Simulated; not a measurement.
`C[O][Y]([CH3])[Cl]` and `C[O][Y]([CH3])[F]` differ in one atom or group.

PBE0-D4/def2-TZVP geometries, multiplicity 1. Each molecule was computed in one conformer, which needn't be the lowest.

Elements past krypton have def2 core potentials.

```json
{"property": "LUMO energy (B3LYP/def2-TZVPP) / eV", "`C[O][Y]([CH3])[Cl]`": "-2.32"}
{"property": "HOMO–LUMO gap (B3LYP/def2-TZVPP) / eV", "`C[O][Y]([CH3])[Cl]`": "4.18"}
{"property": "LUMO energy (PBE/def2-TZVPP) / eV", "`C[O][Y]([CH3])[Cl]`": "-2.73"}
{"property": "HOMO–LUMO gap (ωB97M-V/def2-TZVPP) / eV", "`C[O][Y]([CH3])[Cl]`": "8.28"}
{"property": "LUMO energy (PBE0/def2-TZVPP) / eV", "`C[O][Y]([CH3])[Cl]`": "-1.97"}
{"property": "size of the dipole moment (ωB97M-V/def2-TZVPP) / D", "`C[O][Y]([CH3])[Cl]`": "3.26"}
```

Problem. Give the same properties after the change, and the shifts. (Estimate.)

Solution. The program gave:
```json
{"property": "LUMO energy (B3LYP/def2-TZVPP) / eV", "`C[O][Y]([CH3])[F]`": "-2.17", "shift": "0.15"}
{"property": "HOMO–LUMO gap (B3LYP/def2-TZVPP) / eV", "`C[O][Y]([CH3])[F]`": "4.14", "shift": "-0.04"}
{"property": "LUMO energy (PBE/def2-TZVPP) / eV", "`C[O][Y]([CH3])[F]`": "-2.54", "shift": "0.19"}
{"property": "HOMO–LUMO gap (ωB97M-V/def2-TZVPP) / eV", "`C[O][Y]([CH3])[F]`": "8.12", "shift": "-0.16"}
{"property": "LUMO energy (PBE0/def2-TZVPP) / eV", "`C[O][Y]([CH3])[F]`": "-1.81", "shift": "0.16"}
{"property": "size of the dipole moment (ωB97M-V/def2-TZVPP) / D", "`C[O][Y]([CH3])[F]`": "3.03", "shift": "-0.23"}
```

Dipoles are sizes alone; their direction can turn.

B3LYP here is the variant with VWN-RPA as its local correlation; programs differ in this.

Wall times of runs on species here (11 atoms): PBE0-D4/def2-TZVPP single point (2 runs), 1.4 to 1.7 s each; B97M-V/def2-TZVPP single point (2 runs), 4.2 to 4.4 s each; wB97M-V/def2-TZVPP single point (2 runs), 6 s each; PBE0-D4/def2-TZVP relaxation (2 runs), 38 to 43 s each; PBE0-D4/def2-TZVP vibrational analysis (2 runs), 73 to 81 s each. They ran on 4 threads of AMD EPYC 9R45 (where recorded). Some hosts were shared, and the program was a development build.
